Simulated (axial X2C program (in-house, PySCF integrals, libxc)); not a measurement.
## Testing model relations on LiRa⁺

A bond curve at the CCSD(T) level, with spin–orbit coupling, was computed with an in-house relativistic program for diatomic molecules (basis Ra dyall-cv3z [15s17p11d7f1g], Li dyall-cv3z [7s8p2d] (cores contracted in-house)) for the state Ω = 0 (closed shell). Its fit gives Re = 3.6805 Å, ωe = 208.8 cm⁻¹, ωexe = 1.05 cm⁻¹ and αe = 1.430e-03 cm⁻¹; the masses are 226.0254 and 7.0160 u. Two-component means X2C with spin–orbit coupling and atomic mean-field Coulomb and Gaunt terms.

Correlated methods: 10 electrons correlated (number of frozen shells: Ra 5 s, 4 p, 3 d, 1 f; Li 1 s), 276 virtual spin orbitals or spinors in MP2, 90 natural virtuals in coupled cluster.

Q: Find the reduced mass, Be and the force constant.

A: From the CCSD(T) values: μ = 6.8048 u. Be = 16.8576/(μ Re²) = 0.1829 cm⁻¹. k = 5.8918×10⁻⁷ μ ωe² = 0.175 mdyn/Å.

Q: Estimate De from a Morse curve and compare with the computed well depth of 1.357 eV to Ra+ + Li.

A: De(Morse) = ωe²/(4ωexe) = 1.287 eV against 1.357 eV computed, a ratio of 0.95. For De the Morse form works well here.

Q: Estimate the centrifugal constant by the Kratzer relation.

A: D = 4Be³/ωe² = 5.61e-07 cm⁻¹.

Q: A Morse curve ties αe to the other constants (Pekeris). How well does that hold?

A: αe(Morse) = 6Be²/ωe × (√(ωexe/Be) − 1) = 1.342e-03 cm⁻¹; the CCSD(T) curve gives 1.430e-03 cm⁻¹, a ratio of 0.94.

Q: Where do the fundamental and the first overtone lie?

A: ν(1←0) = ωe − 2ωexe = 206.7 cm⁻¹; ν(2←0) = 2ωe − 6ωexe = 411.3 cm⁻¹.

One determinant describes the state; a PBE0 search over occupations chose it and may have missed a lower one. De is counted from the lowest determinant-based energies of the atoms at the same level, without counterpoise correction. Coupled cluster ran in a truncated set of natural virtual spinors; the MP2 energy of the rest was added. (T) has no such correction and the atoms are truncated less, which lowers De at CCSD(T) by a hundredth of an eV or more.

Run time: the calculation behind this (2 atoms in its input) took 29 s of wall time on one thread of AMD EPYC 7B13 (Zen 3). The host was shared, so the time is rough.
